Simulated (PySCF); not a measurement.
C₆H₁₇SSi₂ (SMILES [CH2][Si](C)(C)S[Si](C)(C)C), doublet, geometry from GFN2-xTB. Base run: PySCF with B3LYP/STO-3G.

The PySCF input:
```python
from pyscf import gto, scf, dft

mol = gto.Mole()
mol.atom = '''
    C    -2.98665104   -0.89604106   -0.83542637
    Si   -1.85106876   -0.01324979    0.30803249
    C    -2.50699113    1.63521279    0.99466977
    C    -1.28475992   -1.15413694    1.71958620
    S    -0.18810697    0.58734988   -1.03521426
    Si    1.74178894   -0.04674321   -0.26348473
    C     2.12727590    0.86185396    1.36849894
    C     2.95929493    0.49694910   -1.61881731
    C     1.82045180   -1.93705242   -0.03233577
    H    -3.51606225   -0.38100657   -1.61749447
    H    -3.03112524   -1.96955349   -0.89544938
    H    -2.77078369    2.30427624    0.18193259
    H    -3.39272283    1.48201243    1.60324722
    H    -1.76353689    2.14046171    1.60551272
    H    -0.46684493   -0.73237617    2.29453754
    H    -0.96472427   -2.11808150    1.33916660
    H    -2.11020335   -1.32891109    2.40196182
    H     1.44431178    0.58215287    2.16501221
    H     3.13430992    0.63768387    1.70700074
    H     2.05378488    1.93767680    1.23823198
    H     2.76253687   -0.02300771   -2.55108446
    H     2.87490261    1.56084655   -1.81624725
    H     3.98518093    0.28984367   -1.32982769
    H     1.27378085   -2.45178367   -0.81683517
    H     2.84976222   -2.28058885   -0.06768691
    H     1.40533881   -2.24805378    0.92072841
'''
mol.basis = 'sto-3g'
mol.spin = 1
mol.verbose = 3
mol.build()

mf = dft.UKS(mol)
mf.xc = 'b3lyp'
mf.kernel()
mf.analyze()
```

Each row names what was changed in the base input (with any setting that the change needs).

```
change                                                                                                                  ΔE vs base (mEh)  fitting functions  dipole (D)                outcome
----------------------------------------------------------------------------------------------------------------------  ----------------  -----------------  ----------  ---------------------
base                                                                                                                               0.000                  -        1.28              converged
only_dfj = on; auxbasis = def2-universal-jfit                                                                                     -6.076                634        1.28              converged
auxbasis = cc-pvtz-jkfit                                                                                                          -0.652               1347        1.28              converged
auxbasis = default (with mf = mf.density_fit())                                                                                   -3.575               1140        1.28              converged
auxbasis = autoaux                                                                                                               -14.595                821        1.29              converged
auxbasis = def2-universal-jfit                                                                                                    1094.4                634        1.22              converged
auxbasis = even-tempered beta=2.0                                                                                                -15.276                631        1.29              converged
auxbasis = def2-universal-jkfit                                                                                                   -3.575               1140        1.28              converged
exchange = seminumerical (SGX) (with mf = sgx.sgx_fit(mf, auxbasis='def2-universal-jfit'); with mf.with_df.dfj = True)                 -                  -           -  cut at the time limit
auxbasis = even-tempered beta=1.6                                                                                                -13.930                881        1.29              converged
```

A fitting set is made for a task (jfit for Coulomb, jkfit for Coulomb and exchange, ri for correlation) and for a family of orbital bases.

Open shells are given as the SCF converged; they aren't shown to be the lowest states, and a large step between rows can be another state.
